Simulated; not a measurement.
The numbers below are computed, except where a source is named.
Xe4+, 50 electrons, occupied as [Kr] 4d10 5s2 5p1.5 6p0.5 (fractional occupations, a model configuration). Code: a radial shooting solver on a logarithmic mesh with Libxc functionals. Model: scalar-relativistic Kohn-Sham, PBE, spin-polarised, spherical densities, point nucleus; open shells are filled with parallel spins first (spin-orbit coupling, left out, can overturn this in heavy ions).

Normalised radial functions P(r) = r R(r), r in bohr:

r	5s down
0.003087	0.0718
0.00487	0.0979
0.007623	0.1237
0.01193	0.1379
0.01882	0.1169
0.02946	0.0331
0.04648	-0.1154
0.07276	-0.2228
0.1139	-0.0983
0.1797	0.2463
0.2812	0.2445
0.4437	-0.3360
0.6945	-0.3572
1.087	0.5444
1.715	0.8887
2.684	0.3653
4.201	0.0381
6.628	0.0005
10.37	0.0000

5s down: eigenvalue -63.015 eV, 4 radial nodes at r = 0.0330, 0.131, 0.348, 0.847 bohr, <r> = 1.69 bohr, 90 % of the charge inside 2.41 bohr.

Timing: the calculation behind this took 0.32 s of wall time on one thread (processor not recorded).
